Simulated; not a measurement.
A geometry optimisation was started from the structure below. C4H9Si (intended: SMILES C=C[Si](C)C), flat 2D drawing taken as the geometry.

```xyz
14

C     -2.5782     0.3453     0.0000
C     -0.9942     1.0885     0.0000
Si     0.4414     0.0882     0.0000
C      2.0255     0.8314     0.0000
C      0.2930    -1.6552     0.0000
H     -3.4608     0.9602     0.0000
H     -2.6698    -0.7304     0.0000
H     -0.9022     2.1687     0.0000
H      3.0084     1.2926     0.0000
H      2.4885    -0.1556     0.0000
H      1.5636     1.8158     0.0000
H      0.2007    -2.7394     0.0000
H      1.3740    -1.7472     0.0000
H     -0.7899    -1.5630     0.0000
```
Charge 0, spin multiplicity 2.

Method: B3LYP (VWN5)/def2-TZVP, unrestricted.

After 30 energy evaluations the energy has fallen by 1015.0 kJ/mol and the intended bonds are there. The end point (C1): minimum.

Final geometry:
```xyz
14

C     -2.3509     0.4287     0.0151
C     -1.1464     0.9801     0.2202
Si     0.4242     0.0718     0.5918
C      1.9198     0.9261    -0.1784
C      0.3355    -1.7572     0.1422
H     -3.2412     1.0285    -0.1449
H     -2.4984    -0.6462    -0.0027
H     -1.0947     2.0686     0.2330
H      2.8523     0.4760     0.1678
H      1.8941     0.8498    -1.2706
H      1.9425     1.9858     0.0836
H     -0.4870    -2.2574     0.6566
H      1.2599    -2.2666     0.4217
H      0.1903    -1.8881    -0.9353
```

At the end point <S²> = 0.76. The run left the plane of its flat start without a push: numerical noise or an electronic solution of lower symmetry broke it. Bonds are judged by distance (1.2 times the sum of covalent radii, 1.32 for bridging hydrogen, 1.5 where pieces are held stiffly; atoms across a flat four-ring of two O, N, S or halogen bridges, and doubly bridged s-block atoms, are not joined).
